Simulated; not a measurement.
## Abstraction of F: CHF2I + CBrCl2 → CHFI + CBrCl2F

Species: CHF2I (difluoroiodomethane) `FC(F)I`, singlet; CBrCl2 `Cl[C](Cl)Br`, doublet; CHFI `F[CH]I`, doublet; CBrCl2F (bromodichlorofluoromethane) `FC(Cl)(Cl)Br`, singlet. A radical takes F: the energy is the difference in strength between two C–F bonds in different surroundings.

Shapes, held fixed at every level: PBE0-D4/def2-TZVP. Programs: an electronic-structure code. The zero-point and thermal change to 298 K, harmonic and unscaled (PBE0-D4/def2-TZVP), is -4.6 kJ/mol.

```
              level                   kind  ΔH(298 K) (kJ/mol)  less CCSD(T)/def2-TZVPP
       MP2/def2-SVP    perturbation theory               +44.8                     -4.1
        HF/def2-SVP           Hartree–Fock               +53.1                     +4.2
      HF/def2-TZVPP           Hartree–Fock               +53.3                     +4.4
B3LYP-D4/def2-TZVPP          global hybrid               +51.3                     +2.4
  B2PLYP/def2-TZVPP          double hybrid               +51.4                     +2.5
      CCSD/def2-SVP  coupled cluster or CI               +48.4                     -0.5
    CCSD/def2-TZVPP  coupled cluster or CI               +50.4                     +1.5
 CCSD(T)/def2-TZVPP  coupled cluster or CI               +48.9                      0.0
```

The highest level, CCSD(T)/def2-TZVPP, gives ΔH(298 K) = +48.9 kJ/mol; the levels span +44.8 to +53.3. The column of differences is taken from that level and isn't an error. No measured value is set beside it here. Open shells run unrestricted. For atoms past krypton def2 sets carry core potentials with scalar relativity. Relativity is left out for Br. Outer-core shells of Br, I are correlated, in sets that cover them unevenly.

Cost: 20 timed runs behind this (inputs of 4 to 5 atoms) took 1.4 s to 2.1 min of wall time each (median 4.2 s), on 2 to 4 threads of AMD EPYC 7R13 or Arm Neoverse V1 (where recorded), plus one NVIDIA H100 GPU for one of the runs. Among them: B3LYP-D4/def2-TZVPP single point (4 runs), 1.4 to 3.9 s each on 2 to 4 threads; PBE0-D4/def2-TZVP vibrational analysis (4 runs), 30 to 66 s each on 2 to 4 threads. This isn't a like-for-like benchmark. Some hosts and some GPUs were shared with other jobs. The program was a development build.
